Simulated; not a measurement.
Ligand exchange: BH2Br + CF4 → BH2F + CBrF3

Species: BH2Br `BBr`, singlet; CF4 (tetrafluoromethane) `FC(F)(F)F`, singlet; BH2F `BF`, singlet; CBrF3 (bromofluoroform) `FC(F)(F)Br`, singlet. The partners trade Br for F: B–Br and C–F bonds give way to B–F and C–Br.

Shapes, held fixed at every level: PBE0-D4/def2-TZVP. Programs: an electronic-structure code. The zero-point and thermal change to 298 K, harmonic and unscaled (PBE0-D4/def2-TZVP), is -0.6 kJ/mol.

Estimate ΔH(298 K) of this reaction.

The highest level, CCSD(T)/def2-TZVPP, gives ΔH(298 K) = -5.5 kJ/mol; the levels span -8.8 to +28.4. They disagree on the sign: 4 of 8 are positive. The column of differences is taken from that level and isn't an error. No measured value is set beside it here. Relativity is left out for Br. Outer-core shells of Br are correlated in most correlated rows, in sets that cover them unevenly.

```tsv
level	kind	ΔH(298 K) (kJ/mol)	less CCSD(T)/def2-TZVPP
HF/def2-SVP	Hartree–Fock	+28.4	+33.9
HF/def2-TZVPP	Hartree–Fock	+10.6	+16.1
BHLYP-D4/def2-TZVPP	global hybrid	-7.8	-2.3
r2SCAN0-D4/def2-TZVPP	global hybrid	-1.6	+3.9
MP2/def2-SVP	perturbation theory	+9.3	+14.8
MP2/def2-TZVPP	perturbation theory	-8.8	-3.3
CCSD/def2-SVP	coupled cluster or CI	+12.7	+18.2
CCSD(T)/def2-TZVPP	coupled cluster or CI	-5.5	0.0
```

Run times: 20 timed runs behind this (inputs of 4 to 5 atoms) took 0.2 to 26 s of wall time each (median 2.2 s), on 2 to 4 threads of Arm Neoverse V2 (where recorded). Among them: CCSD(T)/def2-SVP single point (4 runs), 0.2 to 1.6 s each; PBE0-D4/def2-TZVP vibrational analysis (4 runs), 2.1 to 26 s each. Each time covers all that its run computed. Some hosts were shared, so the times are rough. The program was a development build.
